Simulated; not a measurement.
**Cost against result**

Saddle point of CH7ClOSi, singlet (CH₅ClSi ([CH3][SiH2][Cl]) + H₂O → CH₆OSi ([CH3][SiH2][OH]) + HCl; bonds formed: Si1–O7, Cl2–H6; bonds broken: Si1–Cl2, H6–O7), PBE0-D4/def2-TZVP structure:

| atom | x (Å) | y (Å) | z (Å) |
| --- | --- | --- | --- |
| Si1 | -0.2880 | -0.0531 | -0.5047 |
| Cl2 | 2.0144 | 0.3775 | -0.8135 |
| H3 | -0.3504 | -0.3652 | -1.9519 |
| H4 | -1.7451 | 0.2869 | -0.2543 |
| C5 | 0.0212 | -1.3963 | 0.7412 |
| H6 | 0.8708 | 1.9813 | -0.2003 |
| O7 | -0.0395 | 1.7520 | 0.1056 |
| H8 | 0.8678 | -2.0197 | 0.4564 |
| H9 | -0.8779 | -2.0065 | 0.8584 |
| H10 | 0.2483 | -0.9425 | 1.7100 |
| H11 | -0.7217 | 2.3858 | -0.1468 |

Barriers are electronic and count from the start structure reached by relaxing down the imaginary mode.

Computed with an electronic-structure code (basis: as named in each row); correlated methods freeze the cores. B3LYP uses VWN-RPA correlation. Extrapolation: Hartree–Fock as exp(−7.88 √X), correlation as X^−2.97.

Times are rough, for one single point on 4 threads of a shared host (Arm Neoverse V1).

The estimate by CCSD(T) at an estimated basis limit (MP2 extrapolated from triple and quadruple zeta, plus CCSD(T) − MP2 in triple zeta) is 98.9 kJ/mol.

| method | basis | time (s) | barrier (kJ/mol) | method less estimate |
| --- | --- | --- | --- | --- |
| HF | STO-3G | under 1 | 104.4 | 5.5 |
| PBE-D4 | STO-3G | under 1 | -4.1 | -103.0 |
| SPW92 | def2-SVP | under 1 | 49.8 | -49.1 |
| B3LYP-D4 | 6-31G | under 1 | 59.8 | -39.1 |
| PBE-D4 | def2-SVP | under 1 | 78.6 | -20.3 |
| PBE0-D4 | def2-SVP | under 1 | 86.5 | -12.4 |
| SPW92 | def2-TZVPP | 1 | 57.4 | -41.5 |
| PBE-D4 | def2-TZVPP | 2 | 85.9 | -13.0 |
| BLYP-D4 | def2-TZVPP | 2 | 95.3 | -3.6 |
| B3LYP-D4 | def2-TZVPP | 3 | 98.5 | -0.4 |
| BHLYP-D4 | def2-TZVPP | 3 | 103.6 | 4.7 |
| PBE0-D4 | def2-TZVPP | 3 | 91.1 | -7.8 |
| CAM-B3LYP-D4 | def2-TZVPP | 3 | 96.9 | -2.0 |
| CCSD(T) | def2-SVP | 4 | 114.2 | 15.3 |
| r2SCAN-D4 | def2-TZVPP | 4 | 89.1 | -9.8 |
| wB97M-V | def2-SVP | 4 | 86.4 | -12.5 |
| r2SCAN0-D4 | def2-TZVPP | 5 | 92.2 | -6.7 |
| B2PLYP | def2-TZVPP | 6 | 101.2 | 2.3 |
| RPA on PBE | def2-TZVPP | 6 | 104.9 | 6.0 |
| PBE-QIDH | def2-TZVPP | 6 | 95.0 | -3.9 |
| wB97X-V | def2-TZVPP | 8 | 97.6 | -1.3 |
| B97M-V | def2-TZVPP | 8 | 94.0 | -4.9 |
| wB97M-V | def2-TZVPP | 9 | 91.9 | -7.0 |
| MP2 | def2-QZVPP | 23 | 97.0 | -1.9 |
| CCSD(T) | def2-TZVPP | 130 | 101.8 | 2.9 |

All methods are single points on the PBE0-D4 structures; a negative value means that the method puts the saddle structure below the start.

No T1 diagnostic of these runs exceeds 0.010.

The step is the kind of ligand exchange by which a precursor binds to a hydroxyl group, or is hydrolysed, in atomic layer deposition of oxides.

Labels in which every atom is bracketed show which atoms are joined, not bond orders.
